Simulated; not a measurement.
The numbers below are computed, except where a source is named.
Dispersion coefficients C6 (hartree bohr^6) between ground-configuration atoms and ions, from the Casimir-Polder integral (3/pi) of alpha_A(iw) alpha_B(iw). Level of theory: scalar-relativistic Kohn-Sham, LB94 model potential, spin-polarised, spherical densities, finite nucleus; open shells are filled with parallel spins first (spin-orbit coupling, left out, can overturn this in heavy ions); Fermi nuclear charge, rms radius of each element as measured or else 0.836 A^(1/3) + 0.57 fm (a radial shooting solver on a logarithmic mesh with Libxc functionals). Response by self-consistent Sternheimer equations with the Hartree and adiabatic LDA kernel, the relativistic mass of each level held fixed and spin-orbit coupling left out. For heavy and open-shell atoms this level of theory can miss by tens of per cent.

\begin{tabular}{lrrrrrr}
C6 & Db+ & Co & Fe & Er & Ba & Sm2+ \\ \hline
Db+ & 347.1 &  &  &  &  &  \\
Co & 311.2 & 294.4 &  &  &  &  \\
Fe & 341.4 & 325.7 & 360.8 &  &  &  \\
Er & 621.0 & 610.9 & 680.8 & 1318 &  &  \\
Ba & 912.3 & 919.9 & 1030 & 2035 & 3198 &  \\
Sm2+ & 130.1 & 107.9 & 117.0 & 205.4 & 292.8 & 54.89 \\
\end{tabular}

Static polarisabilities (bohr^3): Db+ ([Rn] 5f14 6d2 7s2) 33.92, Co ([Ar] 3d7 4s2) 39.65, Fe ([Ar] 3d6 4s2) 45.83, Er ([Xe] 4f12 6s2) 104.8, Ba ([Xe] 6s2) 188.9, Sm2+ ([Xe] 4f6) 9.272. The combination rule 2 Ca Cb / ((alpha_b/alpha_a) Ca + (alpha_a/alpha_b) Cb) gives 310.8 for Db+-Co, against 311.2 from the integral.

Timing: 6 timed runs behind this took 1.6 to 10 s of wall time each (median 2.9 s), on one thread (processor not recorded).
